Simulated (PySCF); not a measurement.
**Rn⁺ (radon, charge +1) across methods**

[Xe] 4f14 5d10 6s2 6p5, 2P determinant. Calculation: PySCF 2.14, in aug-cc-pwCVTZ-DK3 (11s10p8d5f1g, 125 functions); scalar relativity by spin-free X2C-1e.

```
method   E (hartree)  mean ε 6s β (eV)  mean ε 6p α (eV)  mean ε 6p β (eV)  Σ⟨r²⟩ (bohr²)   ⟨S²⟩
   PBE     -23559.58           -30.206           -16.321           -15.611          64.77  0.752
r2SCAN     -23559.36           -30.675           -16.750           -15.916          64.64  0.755
   LDA     -23545.54           -30.584           -16.477           -15.818          64.68  0.751
   UHF  -23552.78446           -36.388           -20.666           -19.586          65.12  0.759
```

(1) Estimate the same row for PBE0.

Spin-orbit coupling, absent here, splits the open shell strongly.

Results:

(1) E (hartree) = -23559.19; mean ε 6s β (eV) = -32.062; mean ε 6p α (eV) = -17.648; mean ε 6p β (eV) = -16.862; Σ⟨r²⟩ (bohr²) = 64.64; ⟨S²⟩ = 0.753.
